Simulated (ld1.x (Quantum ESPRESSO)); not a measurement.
## Cu (Z = 29): excitation energies, all-electron against TM

- Element: Cu (Z = 29)
- Generator: ld1.x (Quantum ESPRESSO) 7.5
- Type: norm-conserving Troullier–Martins (Kleinman–Bylander form)
- Functional: revPBE
- Relativity: scalar-relativistic
- Frozen core: [Ar]
- Valence charge: 11
- Reference configuration: 3d10 4s1 4p0
- Partial waves: 4p (bound, empty): rc 3.70 bohr; 3d (bound): rc 1.10 bohr; 4s (bound): rc 2.20 bohr
- Local potential: the s channel
- Core correction: a·sin(br)/r model core, default radius (core density twice the valence density)

Energies are relative to the spin-unpolarised reference configuration 3d10 4s1 4p0; without spin polarisation the order of configurations can differ from experiment.

| valence configuration | charge | ΔE all-electron (eV) | error AE − PS (meV) |
| --- | --- | --- | --- |
| 3d10 4s0 4p0 | +1 | 8.012 | -20 |
| 3d9 4s0 4p0 | +2 | 29.217 | -219 |
| 3d8 4s0 4p0 | +3 | 68.117 | -1456 |
| 3d9 4s1 4p0 | +1 | 11.489 | -220 |
| 3d7 4s0 4p0 | +4 | 127.717 | -4299 |
| 3d10 4s0.5 4p0 | +0.5 | 3.102 | -4.4 |
| 3d9 4s2 4p0 | 0 | 1.989 | -276 |

Levels in the configuration 3d10 4s0 4p0:

```json
{"level": "3d", "all-electron (eV)": "-13.532", "pseudo (eV)": "-13.461"}
```

The run behind this needed 1.2 s of wall time on one thread (processor not recorded).
